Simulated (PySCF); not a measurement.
An unknown is described by computed data only.

Formula: C2H8BF2NSi.

| Quantity | Value |
| --- | --- |
| Valence photoelectron | vertical ionisation energy: 8.53 eV [ΔSCF CAM-B3LYP/def2-SVPD] |
| Rotational structure | rotational constants A, B, C: 3.936, 1.166, 0.956 GHz [PBE0-D3(BJ)/def2-SVP] |
| Polarisability | 74.9 au [CAM-B3LYP/def2-SVPD] |
| UV, first state | lowest singlet excitation: 5.01 eV (247 nm, f = 0.011) [TDDFT CAM-B3LYP/def2-SVPD] |
| 1H NMR | chemical shifts (computed TMS as zero) by class: 4.85 (2 H), 2.61 (6 H) ppm [GIAO KT2/pcSseg-1] |
| 13C NMR | chemical shifts (computed TMS as zero) by class: 42.7 (2 C) ppm [GIAO KT2/pcSseg-1] |

Electronic properties: PySCF, gas phase, density fitting. Levels stand in brackets. Isolated species at its PBE0-D3(BJ)/def2-SVP geometry (one conformer only). Each NMR value is the plain mean over a class of atoms that symmetry, rotation or inversion makes alike.

Question: Propose a structure and show how it fits.

Answer: Numbering: `[CH3:1][N:2]([CH3:3])[SiH2:4][B:5]([F:6])[F:7]`. 2 carbons fall into 1 class: N-methyl carbon [C1/C3] (42.7 ppm, 2 C, up to 2.3 ppm apart in this geometry). Hydrogen classes from least to most shielded: 2 H on an SiH2 silicon, Si4 (4.85 ppm), 6 H on 2 N-methyl carbons, C1/C3 (2.61 ppm, a mean of values up to 0.7 ppm apart in this geometry). The first electron is taken from the HOMO, whose largest Löwdin shares are 0.53 on the silicon-bound nitrogen, 0.09 on each of 2 atoms of one kind (N-methyl carbon) and 0.08 on the SiH2 silicon. The optimised geometry has point group C1 and is an asymmetric top. Structure: `CN(C)[SiH2]B(F)F`. Computed isomers that give other values at the same levels: `FB(F)CCN[SiH3]` (13C chemical shifts (computed TMS as zero) by class: 45.0 (1 C), 20.8 (1 C) ppm). The assignments are read from this structure; whether some other isomer fits the data as well wasn't checked.

Shape of the structure used: `[CH3:1][N:2]([CH3:3])[SiH2:4][B:5]([F:6])[F:7]`: C1–N2–Si4–B5 44°, N2–Si4–B5–F6 180°.

Wall times with 15 atoms in the input: KT2/pcSseg-1 NMR shielding (2 runs), 40 to 45 s each; TDDFT CAM-B3LYP/def2-SVPD, 2.6 min; PBE0-D3(BJ)/def2-SVP geometry optimisation, 4.8 min. They ran on one thread of Arm Neoverse N1. The times give a sense of scale, and aren't a controlled comparison. The hosts were shared, so the times are rough.
